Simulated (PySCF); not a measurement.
Species: C4H12GeOSi.
Cartesian coordinates in Å at the PBE0-D3(BJ)/def2-SVP level; atoms count from 1:
```
atom  x, y, z in Å
C1    -0.6704    1.4101   -1.3078
C2    -0.8300    0.1091   -0.5552
Ge3    0.3384   -1.3359   -1.1090
O4     2.0202   -0.8982   -0.6902
Si5    2.7097   -0.1563    0.6183
C6    -1.1546    0.1656    0.9190
C7    -2.1999   -0.2764   -0.0546
H8     0.3566    1.7993   -1.2226
H9    -1.3513    2.1810   -0.9104
H10   -0.8961    1.2877   -2.3793
H11   -0.0270   -2.6206   -0.3346
H12    0.3536   -1.5628   -2.6299
H13    2.3323   -0.8443    1.8953
H14    4.1918   -0.2062    0.4602
H15    2.2823    1.2753    0.7222
H16   -0.7232   -0.5798    1.5954
H17   -1.2506    1.1601    1.3654
H18   -3.0198    0.4130   -0.2793
H19   -2.4970   -1.3301   -0.0552
```

Computed with PySCF at PBE0/pcSseg-1 and CAM-B3LYP/def2-SVPD, non-relativistic, on one gas-phase PBE0-D3(BJ)/def2-SVP geometry that isn't relaxed in the solvent. The solvent is an IEF-PCM continuum (cavity from Bondi-type radii × 1.2). Specific hydrogen bonds and non-electrostatic terms are outside this model. Spin–orbit coupling is left out although an atom past zinc is present.

Gas phase at PBE0/pcSseg-1: HOMO -7.84 eV, LUMO 0.21 eV, dipole 1.91 D.

Problem. What does the continuum do to the energy, the frontier levels and the dipole at PBE0/pcSseg-1 in dimethylsulfoxide and water?

Solution. 
```
          solvent      ε  E(solvent) − E(gas) (kJ/mol)  polarisation term (kJ/mol)  distortion of the solute (kJ/mol)  HOMO (eV)  LUMO (eV)  dipole (D)
dimethylsulfoxide  46.83                         -9.99                      -11.08                               1.09      -7.71       0.22        2.40
            water  78.36                        -10.14                      -11.27                               1.13      -7.70       0.22        2.41
```

Polarisation term: ½ Σ q·V over the induced surface charges. Distortion: the rise of the solute's own energy as its density leaves the gas-phase optimum. From dimethylsulfoxide to water the lowering changes by a factor 1.02, Onsager's factor (ε − 1)/(2ε + 1) by 1.01 and ε itself by 1.7.

Problem. Which radius a makes the point-dipole formula ΔE = −[(ε − 1)/(2ε + 1)]·μ²/a³ give the value in water, with the gas-phase dipole?

Solution. μ = 0.750 au and |ΔE| = 0.00386 Eh give a = 2.20 Å; the farthest nucleus lies 4.25 Å from the centroid of the nuclei, so such a sphere wouldn't even hold the nuclei. The formula assumes a rigid point dipole at the centre of a sphere.

Problem. Give the dipole vector in the frame of the coordinates (D, pointing from negative to positive charge), gas and water.

Solution. Gas (-1.83, 0.51, 0.10), solvent (-2.32, 0.62, 0.23). Its length changes by +26 % and its direction by 3°.

Problem. Which Mulliken charges (PBE0/pcSseg-1) respond most in dimethylsulfoxide (means over atoms taken as equivalent)?

Solution. 
| atoms | environment | gas (e) | solvent (e) | change |
| --- | --- | --- | --- | --- |
| O4 | oxygen bonded to Ge and Si | -0.839 | -0.860 | -0.021 |
| C6/C7 | three-membered-ring carbon | -0.145 | -0.159 | -0.014 |
| H16/H19 | methylene hydrogen | +0.136 | +0.145 | +0.009 |
| H17/H18 | methylene hydrogen | +0.133 | +0.142 | +0.009 |
| C1 | methyl carbon | -0.140 | -0.149 | -0.009 |
| Si5 | oxygen-bound silicon | +0.705 | +0.713 | +0.008 |
| H8/H9/H10 | methyl hydrogen | +0.120 | +0.126 | +0.006 |
| C2 | sp3 carbon bound to germanium | -0.791 | -0.795 | -0.004 |

Problem. Which Mayer bond orders change most in dimethylsulfoxide?

Solution. 
| bond | length (Å) | gas | solvent | change |
| --- | --- | --- | --- | --- |
| Ge3–O4 | 1.788 | 0.745 | 0.720 | -0.025 |
| C2–Ge3 | 1.939 | 0.811 | 0.822 | +0.011 |
| Si5–H15 | 1.498 | 0.908 | 0.912 | +0.004 |
| Si5–H13 | 1.499 | 0.912 | 0.915 | +0.003 |
| Si5–H14 | 1.491 | 0.930 | 0.927 | -0.003 |
| C6–H16 | 1.095 | 0.953 | 0.950 | -0.003 |
| C6–H17 | 1.094 | 0.953 | 0.950 | -0.003 |
| C7–H18 | 1.094 | 0.953 | 0.950 | -0.003 |

Problem. How do the nuclear quadrupole coupling constants eQVzz/h respond in dimethylsulfoxide?

Solution. 
```
    nucleus  Q (barn)  gas (MHz)  solvent (MHz)  η gas  η solvent
73Ge at Ge3    -0.196     -74.19         -78.73   0.15       0.12
  17O at O4   -0.0256      -7.31          -7.19   0.38       0.37
```

Gas phase at CAM-B3LYP/def2-SVPD: HOMO -9.18 eV, LUMO 0.88 eV, dipole 1.92 D.

Problem. What does the continuum do to the energy, the frontier levels and the dipole at CAM-B3LYP/def2-SVPD in dimethylsulfoxide?

Solution. 
```
          solvent      ε  E(solvent) − E(gas) (kJ/mol)  polarisation term (kJ/mol)  distortion of the solute (kJ/mol)  HOMO (eV)  LUMO (eV)  dipole (D)
dimethylsulfoxide  46.83                         -9.43                      -10.71                               1.28      -9.02       0.90        2.47
```

Problem. How does the static polarisability (CAM-B3LYP/def2-SVPD, frozen core, with the continuum's full static response) change?

Solution. 
```json
{"medium": "gas", "isotropic (au)": "103.8", "principal values (au)": "97.9, 101.2, 112.1", "⟨r²⟩ of the electrons (bohr²)": "1469.9"}
{"medium": "dimethylsulfoxide", "isotropic (au)": "141.4", "principal values (au)": "138.3, 139.4, 146.4", "⟨r²⟩ of the electrons (bohr²)": "1469.8"}
```

The isotropic value in dimethylsulfoxide is 1.36 times the gas-phase one; no cavity-field correction is applied. ⟨r²⟩ is taken about the centre of nuclear charge.

Wall time of the runs with 19 atoms in the input: PBE0/pcSseg-1 NMR shielding (3 runs), 32 to 36 s each; TDDFT CAM-B3LYP/def2-SVPD (2 runs), 67 s to 7.6 min each. They ran on one thread of Arm Neoverse V2. This isn't a like-for-like benchmark. The hosts were shared with other jobs, which can slow a run.
